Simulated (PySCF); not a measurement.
H3B, charge -1, doublet, geometry from GFN2-xTB (a state made from the parent by changing its charge; the spin is typed, not shown lowest). Base run: MP2/cc-pVDZ run with PySCF.

PySCF was given this input:
```python
from pyscf import gto, scf, mp

mol = gto.M(
    atom='''
B    -0.02295689    0.11293440    0.07973905
H    -1.12938022   -0.24504002   -0.38859424
H     0.47162964   -0.77145882    0.81790375
H     0.77253505    0.45182687   -0.82800475
''',
    basis='cc-pvdz',
    charge=-1,
    spin=1,
    verbose=4,
)

mf = scf.UHF(mol)
mf.kernel()

pt = mp.MP2(mf)
pt.kernel()
print('E(MP2) = %.10f' % pt.e_tot)
```

Variants of this job, named by their change:

```csv
change,ΔE vs base (kcal/mol),SCF-reference <S^2>,SCF cycles
base,0.000,0.757,10
charge = 0; multiplicity = 3,99.3,2.009,16
charge = -1; multiplicity = 4,207.1,3.759,18
charge = -1; multiplicity = 6,409.8,8.757,41
charge = 1; multiplicity = 2,289.3,0.766,15
charge = 0; multiplicity = 1,1.27,0.000,7
charge = -2; multiplicity = 1,199.9,0.000,9
```

Open shells are given as the SCF converged; they aren't shown to be the lowest states, and a large step between rows can be another state.

All states are at the same geometry, so the differences are vertical. Another spin state of an ion may lie lower. Anions depend strongly on diffuse functions, and one that lies above the neutral species isn't bound at this level. A row whose <S^2> is well above S(S+1) is a mixture of spin states.
